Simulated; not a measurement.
`C[Si](C)(F)[GaH2]` + NH₃ → `C[Si](C)(N)F` + `[GaH3]`  (cleavage of the Si–Ga bond)

Calculated with an electronic-structure code (gas phase, PBE0-D4/def2-TZVP geometries, no zero-point term in ΔE). CCSD(T)/CBS is the MP2 limit (def2-TZVPP, def2-QZVPP) plus CCSD(T) − MP2 in def2-TZVPP, frozen cores. This one scheme is used for every species. DFT in def2-TZVPP. HSE06 is defined as in plane-wave codes. For Ga outer-core shells are correlated without core-valence functions, which leaves a few kJ/mol of doubt a bond. Scalar relativity is left out up to krypton. Each species was taken in one conformer, which may not be the lowest.

```tsv
level	ΔE (eV)
r2SCAN0-D4	-0.76
HSE06-D4	-0.63
PBE0	-0.65
MP2/def2-SVP	-0.82
```

Problem. What does CCSD(T)/CBS give? (An estimate is asked.)

Solution. Computed: -0.71 eV. The listed levels differ from it by -0.05, 0.08, 0.06, -0.11 eV.

Largest T1 diagnostic among the species: 0.013.

At CCSD(T), def2-SVP lies −0.05 eV from the extrapolated value and def2-TZVPP −0.03 eV. From r2SCAN to r2SCAN0 (25 % exact exchange), in def2-TZVPP and without D4, ΔE moves by −0.04 eV. Leaving LDA and LC-ωPBE aside and taking each functional with its dispersion term where it has one, the values, not all of them listed here, spread over 0.26 eV, from B97M-V to PBE-D4. LDA lies −0.13 eV from PBE without D4.

CCSD(T)/CBS has its own doubt, a few kJ/mol and more with outer-core shells, so smaller differences from it don't rank the levels.

Wall-clock times of runs on species here (4 to 13 atoms): HSE06-D4/def2-TZVPP single point, 1 s on 2 threads; PBE0-D4/def2-TZVP vibrational analysis (4 runs), 7.5 s to 2.5 min each on 2 to 4 threads, plus one NVIDIA H100 GPU for one of the runs. They ran on AMD EPYC 7R13 or Intel Xeon at 2.8 GHz (where recorded). Some hosts and some GPUs were shared, so the times are rough. The program was a development build.
